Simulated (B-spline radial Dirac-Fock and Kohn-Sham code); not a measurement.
**Binding energies of Am⁴¹⁺**

System: Am⁴¹⁺ in the configuration [Kr] 4d10 4f8; nuclear rms radius 5.9048 fm (A = 243).

Input file task.json (cfg lists n, l and occupation; rrms is the nuclear radius in fm):

```json
{"items": [{
  "Z": 95,
  "q": 41,
  "cfg": [[1, 0, 2], [2, 0, 2], [2, 1, 6], [3, 0, 2], [3, 1, 6], [3, 2, 10], [4, 0, 2], [4, 1, 6], [4, 2, 10], [4, 3, 8]],
  "A": 243,
  "rrms": 5.9048,
  "do": ["binding"]
}]}
```

Run with: `python xray_run.py task.json out`

These are calculated numbers from a radial B-spline solver; the model is Dirac-Fock (average of configuration) total-energy differences with a finite nucleus, the Breit interaction including its frequency dependence, and self-energy and vacuum-polarisation corrections. Electron correlation is not included. Energies are counted from the vacuum level.

All terms are in eV, carry their sign (relaxation lowers the binding energy) and add up to the binding energy; ⟨r⟩ is the mean radius of the orbital in the initial state.

| subshell | −ε (Koopmans) | relaxation | Gaunt | retardation | self-energy | vacuum polarisation | binding energy | ⟨r⟩ (bohr) |
| --- | --- | --- | --- | --- | --- | --- | --- | --- |
| K | 127535.7 | -83.19 | -594.56 | 57.63 | -389.52 | 101.93 | 126627.9 | 0.013 |
| L1 | 25613.6 | -40.96 | -74.50 | 5.92 | -65.20 | 16.53 | 25455.3 | 0.054 |
| L2 | 24760.2 | -46.84 | -124.82 | 11.69 | -6.84 | 2.20 | 24595.6 | 0.043 |
| L3 | 20258.3 | -40.33 | -78.19 | 18.90 | -6.13 | -0.46 | 20152.1 | 0.054 |
| M1 | 7789.5 | -16.01 | -15.81 | 1.32 | -15.49 | 3.93 | 7747.5 | 0.140 |
| M2 | 7403.1 | -17.45 | -25.89 | 2.02 | -2.08 | 0.59 | 7360.2 | 0.131 |
| M3 | 6338.0 | -14.54 | -16.00 | 4.00 | -1.72 | -0.14 | 6309.6 | 0.150 |
| M4 | 5737.5 | -17.67 | -11.95 | 1.20 | 0.87 | -0.16 | 5709.8 | 0.129 |
| M5 | 5526.6 | -16.69 | -8.66 | 1.31 | 0.34 | -0.14 | 5502.8 | 0.134 |
| N1 | 3124.6 | -3.22 | -4.60 | 0.44 | -4.52 | 1.15 | 3113.9 | 0.295 |
| N2 | 2946.9 | -3.41 | -7.26 | 0.61 | -0.59 | 0.18 | 2936.4 | 0.292 |
| N3 | 2637.7 | -2.59 | -4.37 | 1.18 | -0.50 | -0.04 | 2631.4 | 0.323 |
| N4 | 2356.0 | -2.92 | -2.98 | 0.34 | 0.23 | -0.04 | 2350.6 | 0.314 |
| N5 | 2297.1 | -2.65 | -2.09 | 0.38 | 0.08 | -0.04 | 2292.8 | 0.323 |
| N6,7 | 1942.9 | -3.27 | -0.61 | 0.08 | 0.17 | -0.03 | 1939.3 | 0.303 |

For the deepest level, K (1s), the Breit terms make up -0.424 % of the binding energy, QED -0.227 % and orbital relaxation -0.066 %.

Going to the tabulated ground configuration of the next ion removes an electron from N6,7 (4f), computed at 1939.3 eV. NIST lists 1900 ± 90 eV as the ionisation energy of this species (theoretical), -39.28 eV from the computed value, within the stated uncertainty.
